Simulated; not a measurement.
Reactions of CH₅FSi, SMILES `C[SiH2]F`.

Computed with an electronic-structure code on PBE0-D4/def2-TZVP structures; ΔE is electronic, products minus reactants. CBS: MP2 limit from def2 TZ/QZ plus the TZ coupled-cluster correction, frozen cores. This one scheme is used for every species, atoms too. Open shells (•) are unrestricted, without spin–orbit coupling. For Br outer-core shells are correlated without core-valence functions, so the limit isn't a true one: a few kJ/mol of doubt a bond, and 10 to 20 or more in all where bonds break to atoms. Scalar relativity is left out up to krypton. One conformer a species, not always the lowest.

```tsv
reaction	MP2/CBS(def2) (kJ/mol)	CCSD/CBS(def2) (kJ/mol)	CCSD(T)/CBS(def2) (kJ/mol)
`C[SiH2]F` + `CO[SiH2]S` → `CO[SiH2]S[SiH2]F` + CH₄	-77	-69	-72
`C[SiH2]F` + `BN` → `BN[SiH2]C` + H–F	89	94	91
`C[SiH2]F` + H• → `C[SiH]F`• + H₂	-30	-40	-40
`C[SiH2]F` + `[NH2][Al]([F])[Br]` → `C[NH][Al]([F])[Br]` + `F[SiH3]`	99	95	95
`C[SiH2]F` + `C[SiH2]N` → `C[SiH2]N[SiH2]F` + CH₄	-86	-83	-84
`C[SiH2]F` + `[SiH3][SiH2]CC=S` → `C[SiH2]CC=S` + `F[SiH2][SiH3]`	20	17	18
`C[SiH2]F` + `BNC` → `BN(C)[SiH2]C` + H–F	91	98	94
`C[SiH2]F` + `S[SiH2]Cl` → `F[SiH2]S[SiH2]Cl` + CH₄	-76	-67	-70
`C[SiH2]F` + `OCF` → `FCO[SiH2]F` + CH₄	-105	-104	-103
`C[SiH2]F` + `[SiH3]`• → `C[SiH]F`• + SiH₄	13	15	14
```

Largest T1 diagnostic: 0.016, for `[SiH3][SiH2]CC=S`.

Wall times of runs on species here: PBE0-D4/def2-TZVP vibrational analysis (21 runs), 0.15 s to 3.8 min each. They ran on 2 to 4 threads of various AMD EPYC and Arm Neoverse processors (where recorded), plus one NVIDIA H100 GPU for one of the runs. Some shared hosts and GPUs; development build.
